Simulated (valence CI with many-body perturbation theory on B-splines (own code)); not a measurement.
# Missing levels of Fr56+

Calculated by configuration interaction combined with many-body perturbation theory (CI+MBPT): three valence electrons over a frozen Dirac-Fock core [Ar] 3d10, radial functions for each j: 11 s, 11 p, 10 d, 8 f, 5 g, 2 h, with the one-electron correlation potential Σ1 (screened to all orders), the two-electron term Σ2, the three-electron term Σ3, Breit, model QED; selected single and double excitations, second order for the rest, scaled by the run's own slope (own B-spline code, finite nucleus).

No measured spectrum was set against this ion. As an estimate, large intervals hold to a few tenths of a per cent, small ones and those within an open d or f shell to about a per cent.

```csv
Level,E (Ry)
(4s^2 4p1/2) J=1/2,0.000
(4s 4p1/2^2) J=1/2,9.730
(4s^2 4p3/2) J=3/2,?
(4s 4p1/2 4p3/2) J=3/2 [a],25.591
(4s 4p1/2 4p3/2) J=5/2,26.398
(4s 4p1/2 4p3/2) J=3/2 [b],27.490
(4s 4p1/2 4p3/2) J=1/2,?
(4s^2 4d3/2) J=3/2,?
(4s^2 4d5/2) J=5/2,?
(4p1/2^2 4p3/2) J=3/2,37.169
(4s 4p1/2 4d3/2) J=3/2 [a],40.207
(4s 4p1/2 4d3/2) J=5/2,40.951
(4s 4p1/2 4d3/2) J=1/2,42.154
(4s 4p1/2 4d3/2) J=3/2 [b],?
(4s 4p3/2^2) J=5/2,43.268
(4s 4p1/2 4d5/2) J=5/2 [a],44.533
(4s 4p3/2^2) J=1/2,?
(4s 4p3/2^2) J=3/2,45.105
(4s 4p1/2 4d5/2) J=7/2,45.111
(4s 4p1/2 4d5/2) J=5/2 [b],45.666
```

Levels are named by their leading jj configuration (3d3/2^4 stands for four electrons in 3d with j = 3/2), which in mixed levels can hold well under half, so a name can repeat and another be missing. Letters in brackets count levels of one name in rising energy.

Question: The levels stand in rising order. What does the calculation give for the missing energies?

Answer: (4s^2 4p3/2) J=3/2 17.164; (4s 4p1/2 4p3/2) J=1/2 27.665; (4s^2 4d3/2) J=3/2 32.534; (4s^2 4d5/2) J=5/2 35.948; (4s 4p1/2 4d3/2) J=3/2 [b] 42.343; (4s 4p3/2^2) J=1/2 44.804.

The run behind this took 1.7 min on one thread of Arm Neoverse V1. The host was shared, so the time is rough.
